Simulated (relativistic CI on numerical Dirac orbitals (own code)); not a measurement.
**Electric-dipole transitions in Fr XVI**

These numbers are calculated, not measured: Dirac-Coulomb-Breit CI, separate exchange-only KLI orbitals for each configuration, QED by a radiative potential, unscaled Slater integrals (own radial code, finite nucleus).

Configuration list (outside the closed core [Kr] 4d10 4f14): 5s2 5p6 5d4, 5s2 5p6 5d3 5f, 5s2 5p5 5d5, 5s2 5p6 5d3 6s, 5s2 5p6 5d3 6p, 5s2 5p6 5d3 5g, 5s 5p6 5d5, 5s2 5p6 5d2 5f 6s, 5s2 5p6 5d2 6s 6p, 5s2 5p6 5d3 6d, 5s 5p6 5d4 5f, 5s2 5p6 5d2 6s2, 5s2 5p6 5d 5f 6s2, 5s2 5p6 5d 6s2 6p, 5s2 5p6 5d 5g 6s2, 5p6 5d6, 5p5 5d7. Double excitations out of closed p, d and f shells are left out; levels of such configurations are missing from the list, as are those of other unlisted configurations, and high levels can miss mixing partners.

```csv
λ vac (nm),Lower,Upper,A (s⁻¹),log gf,S velocity/length
12.232,5s2 5p6 5d4 5D_1 [2],5s2 5p6 5d3 6p 5P°_1 [193],2.15e+10,-0.84,0.85
12.506,5s2 5p6 5d4 5D_2 [3],5s2 5p6 5d3 6p 5P°_1 [193],4.14e+10,-0.54,0.85
12.548,5s2 5p6 5d4 3F_4 [4],5s2 5p6 5d3 6p 3F°_4 [194],5.50e+10,0.07,0.85
12.555,5s2 5p6 5d4 3P_0 [1],5s2 5p6 5d3 6p 3D°_1 [118],4.00e+10,-0.55,0.84
12.569,5s2 5p6 5d4 5D_2 [3],5s2 5p6 5d3 6p 5D°_3 [189],2.31e+10,-0.42,0.84
12.585,5s2 5p6 5d4 5D_1 [2],5s2 5p6 5d3 6p 3D°_2 [157],3.62e+10,-0.37,0.78
12.592,5s2 5p6 5d4 5D_2 [3],5s2 5p5 5d5 3D°_3 [185],9.38e+09,-0.81,0.93
12.607,5s2 5p6 5d4 5D_3 [5],5s2 5p6 5d3 6p 3F°_4 [194],8.91e+09,-0.72,0.91
12.648,5s2 5p6 5d4 3F_4 [4],5s2 5p5 5d5 3D°_3 [185],8.96e+09,-0.82,0.88
12.654,5s2 5p6 5d4 3F_4 [4],5s2 5p6 5d3 6p 3I°_5 [183],9.21e+09,-0.61,0.80
12.792,5s2 5p6 5d4 5D_3 [5],5s2 5p6 5d3 6p 3H°_4 [173],1.00e+10,-0.65,0.85
13.311,5s2 5p6 5d4 3F_4 [4],5s2 5p6 5d3 5f 5I°_5 [133],9.94e+09,-0.54,0.55
13.550,5s2 5p6 5d4 3F_4 [4],5s2 5p5 5d5 5D°_3 [115],1.10e+10,-0.67,0.40
13.689,5s2 5p6 5d4 3F_4 [4],5s2 5p5 5d5 3F°_3 [106],7.47e+09,-0.83,0.46
56.131,5s2 5p6 5d3 6s 5F_4 [40],5s2 5p6 5d3 6p 5D°_3 [189],2.06e+09,-0.17,0.75
56.208,5s2 5p6 5d3 6s 3G_5 [43],5s2 5p6 5d3 6p 3F°_4 [194],3.02e+09,0.11,0.81
57.605,5s2 5p6 5d3 6s 5F_3 [37],5s2 5p6 5d3 6p 3D°_2 [157],2.56e+09,-0.20,0.73
58.278,5s2 5p6 5d3 6s 5F_4 [40],5s2 5p6 5d3 6p 3H°_4 [173],1.79e+09,-0.09,0.67
58.411,5s2 5p6 5d3 6s 3G_5 [43],5s2 5p6 5d3 6p 3I°_5 [183],1.16e+09,-0.18,0.72
61.438,5s2 5p6 5d3 6s 3G_3 [44],5s2 5p6 5d3 6p 3H°_4 [173],1.38e+09,-0.15,0.48
```

Terms are leading LS components. Brackets give the number of a level in order of energy, since labels repeat. The list gives strong lines, with weight on those to low levels, among the lowest 200 of 2221 levels, so that lines to higher ones, which can be the strongest, are missing. Levels whose partners in the same complex of configurations lie outside the list can be far off, and so can their lines. Rates are taken at the computed energies, electric ones in the length gauge. A velocity-to-length ratio far from 1 marks an uncertain rate.

At this charge energies of transitions that change n are usually good to better than 1 %, and those within a shell (Δn = 0) to a few per cent. Terms inside the open d or f shell come out 10 to 20 % too wide with unscaled integrals. Levels and lines within the n = 5 or 6 shells can be off by up to 10 % or somewhat more, and those that change n by about 2 %, since core polarisation is missing.

LS names give the leading component of a level, which can be under half, so a name can repeat, a term be missing and a line seem to break the LS rules.

Timing: the run behind this took 2.1 s of wall time on one thread of Arm Neoverse V2. The host was shared, so the time is rough.
